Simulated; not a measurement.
All-electron atom: Si V in [Ne] (the NIST ground configuration). All-electron calculation, Dirac Kohn-Sham, BP86, spin-unpolarised, spherical densities, point nucleus. Program: a radial shooting solver on a logarithmic mesh with Libxc functionals.

Normalised radial functions P(r) = r R(r) (large component), r in bohr:

| r | 2s1/2 | 2p1/2 | 3s1/2 |
|---|---|---|---|
| 0.007247 | 0.1800 | 0.0048 | 0.0663 |
| 0.00914 | 0.2207 | 0.0074 | 0.0813 |
| 0.01153 | 0.2685 | 0.0114 | 0.0989 |
| 0.01465 | 0.3257 | 0.0179 | 0.1199 |
| 0.01848 | 0.3877 | 0.0274 | 0.1427 |
| 0.0233 | 0.4543 | 0.0419 | 0.1671 |
| 0.02939 | 0.5214 | 0.0635 | 0.1917 |
| 0.03736 | 0.5841 | 0.0967 | 0.2145 |
| 0.04712 | 0.6274 | 0.1435 | 0.2299 |
| 0.05942 | 0.6390 | 0.2096 | 0.2332 |
| 0.07554 | 0.5983 | 0.3038 | 0.2167 |
| 0.09526 | 0.4881 | 0.4246 | 0.1737 |
| 0.1201 | 0.2920 | 0.5761 | 0.0983 |
| 0.1515 | 0.0054 | 0.7544 | -0.0109 |
| 0.1926 | -0.3690 | 0.9529 | -0.1509 |
| 0.2429 | -0.7608 | 1.1338 | -0.2915 |
| 0.3063 | -1.1104 | 1.2688 | -0.4023 |
| 0.3863 | -1.3355 | 1.3198 | -0.4401 |
| 0.4911 | -1.3718 | 1.2560 | -0.3612 |
| 0.6193 | -1.2084 | 1.0811 | -0.1553 |
| 0.781 | -0.9071 | 0.8262 | 0.1524 |
| 0.985 | -0.5674 | 0.5464 | 0.4896 |
| 1.252 | -0.2775 | 0.2949 | 0.7577 |
| 1.579 | -0.1060 | 0.1292 | 0.8437 |
| 1.991 | -0.0292 | 0.0429 | 0.7375 |
| 2.532 | -0.0050 | 0.0094 | 0.4910 |
| 3.193 | -0.0005 | 0.0014 | 0.2454 |
| 4.026 | 0.0000 | 0.0001 | 0.0863 |
| 5.078 | 0.0000 | 0.0000 | 0.0197 |

2s1/2: eigenvalue -192.51 eV, 1 radial node at r = 0.152 bohr, <r> = 0.564 bohr, 90 % of the charge inside 0.887 bohr. 2p1/2: eigenvalue -149.10 eV, 0 radial nodes, <r> = 0.529 bohr, 90 % of the charge inside 0.887 bohr. 3s1/2 (empty): eigenvalue -49.598 eV, 2 radial nodes at r = 0.148, 0.701 bohr, <r> = 1.75 bohr, 90 % of the charge inside 2.59 bohr.

Timing: the run behind this took 0.05 s of wall time on one thread of Arm Neoverse V2. The host was shared with other jobs, which can slow a run.
